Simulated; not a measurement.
Program: an electronic-structure code.

Input:

```yaml
crystal:
  periodic: [false, false, false]
  atoms:
    - { symbol: B, position_ang: [-0.281222, 0.044278, -0.167658] }
    - { symbol: O, position_ang: [-0.45053, 0.408513, 1.137712] }
    - { symbol: H, position_ang: [-1.301713, 0.17953, 1.505503] }
    - { symbol: C, position_ang: [1.110742, 0.348155, -0.819558] }
    - { symbol: H, position_ang: [1.683106, -0.588004, -0.862649] }
    - { symbol: H, position_ang: [1.013697, 0.6927, -1.85349] }
    - { symbol: H, position_ang: [1.701041, 1.06962, -0.25151] }
    - { symbol: C, position_ang: [-1.45163, -0.655295, -0.952813] }
    - { symbol: H, position_ang: [-2.282387, -0.99428, -0.324997] }
    - { symbol: H, position_ang: [-1.857659, 0.054988, -1.684922] }
    - { symbol: H, position_ang: [-1.086665, -1.509118, -1.533085] }
    - { symbol: Cl, position_ang: [1.67798, 2.316029, 2.479988] }
    - { symbol: H, position_ang: [0.765439, 1.517483, 2.030479] }
magnetization:
  spin_polarized: true
  initial_magnetization: 1
basis:
  gaussian: { orbitals: def2-SVP }
hamiltonian:
  xc: { name: BHLYP }
  dispersion: d4
neb:
  order_check: false
  images: 1
  f_tol: 0.05
  max_iterations: 8
  climbing: false
  final_atoms:
    - { symbol: B, position_ang: [-0.09350986, 0.54021486, -0.13688305] }
    - { symbol: O, position_ang: [-0.13159017, 0.02191624, 1.4973394] }
    - { symbol: H, position_ang: [-0.97481562, 0.29774686, 1.86829398] }
    - { symbol: C, position_ang: [1.36684303, 0.15765445, -0.61785028] }
    - { symbol: H, position_ang: [1.52907187, -0.92557462, -0.60820947] }
    - { symbol: H, position_ang: [1.50587863, 0.49825335, -1.64885728] }
    - { symbol: H, position_ang: [2.15897481, 0.63011145, -0.0258513] }
    - { symbol: C, position_ang: [-1.34785354, -0.17859901, -0.78561934] }
    - { symbol: H, position_ang: [-1.24305987, -1.26893889, -0.77747981] }
    - { symbol: H, position_ang: [-2.29752036, 0.08047986, -0.30350596] }
    - { symbol: H, position_ang: [-1.43779036, 0.13096766, -1.83169377] }
    - { symbol: Cl, position_ang: [-0.33606463, 2.38234439, 0.10107618] }
    - { symbol: H, position_ang: [0.54163507, 0.5180224, 1.97224071] }
  initial_path:
    images:
      - { positions_ang: [[-0.281222, 0.044278, -0.167658], [-0.45053, 0.408513, 1.137712], [-1.301713, 0.17953, 1.505503], [1.110742, 0.348155, -0.819558], [1.683106, -0.588004, -0.862649], [1.013697, 0.6927, -1.85349], [1.701041, 1.06962, -0.25151], [-1.45163, -0.655295, -0.952813], [-2.282387, -0.99428, -0.324997], [-1.857659, 0.054988, -1.684922], [-1.086665, -1.509118, -1.533085], [1.67798, 2.316029, 2.479988], [0.765439, 1.517483, 2.030479]] }
      - { positions_ang: [[0.0140365, 0.01547058, 0.02164907], [-0.03415508, 0.17830368, 1.77343757], [-0.92837223, -0.14137314, 2.11723263], [1.41696673, 0.05045661, -0.74675845], [1.83011007, -0.97781797, -0.81081004], [1.26884878, 0.45353071, -1.77028146], [2.12668897, 0.69986865, -0.19302444], [-1.3450832, -0.16754554, -0.80247841], [-1.83858216, -1.11402241, -0.49780278], [-2.02289462, 0.68636796, -0.59366678], [-1.11807818, -0.20212765, -1.8884298], [-0.06464314, 2.11844552, 0.5083005], [-0.06464344, 1.28504201, 1.58563241]] }
      - { positions_ang: [[-0.09350986, 0.54021486, -0.13688305], [-0.13159017, 0.02191624, 1.4973394], [-0.97481562, 0.29774686, 1.86829398], [1.36684303, 0.15765445, -0.61785028], [1.52907187, -0.92557462, -0.60820947], [1.50587863, 0.49825335, -1.64885728], [2.15897481, 0.63011145, -0.0258513], [-1.34785354, -0.17859901, -0.78561934], [-1.24305987, -1.26893889, -0.77747981], [-2.29752036, 0.08047986, -0.30350596], [-1.43779036, 0.13096766, -1.83169377], [-0.33606463, 2.38234439, 0.10107618], [0.54163507, 0.5180224, 1.97224071]] }
```

Launched with:

```bash
$ dft run input.yaml --threads 4 --pin off --max-ram 5120MiB --backend cpu --events-out ev --progress --plain --runs-dir out
```

What does the program answer?

The input was rejected before any iteration.

```
Error: a molecule whose nuclei and cores have a total charge of 50 cannot have a net charge of 0 together with 1 unpaired electrons
```

The BHLYP-D4/def2-SVP path search behind this (13 atoms in its input) lasted 0.04 s of wall time on 4 threads of Arm Neoverse N1. The host was shared, so the time is rough. The program was a development build.
